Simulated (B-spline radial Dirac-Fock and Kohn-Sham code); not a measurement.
**Relativistic shifts of the levels of Db⁹¹⁺**

System: the Db⁹¹⁺ ion, configuration [Ne] 3s2 3p2 (predicted ground configuration).

Both columns are ΔSCF binding energies of the configuration average from a radial B-spline solver: non-relativistic Hartree-Fock with a point nucleus, and Dirac-Fock with a finite nucleus and the Coulomb interaction alone, averaged over the two j levels with weights 2j+1.

| shell | Hartree-Fock (eV) | Dirac-Fock (eV) | shift (eV) | shift (%) |
| --- | --- | --- | --- | --- |
| 1s | 142146.7 | 171746.2 | +29599.54 | +20.82 |
| 2s | 32596.0 | 41412.3 | +8816.30 | +27.05 |
| 2p | 32001.7 | 35346.3 | +3344.61 | +10.45 |
| 3s | 13762.4 | 16536.3 | +2773.87 | +20.16 |
| 3p | 13563.5 | 14819.5 | +1255.97 | +9.26 |

Relativity binds 1s, 2s, 2p, 3s, 3p more strongly, among those listed most of all 2s in relative terms.

Values without a named source are computed, but for edge energies of neutral atoms, which are taken from tables.
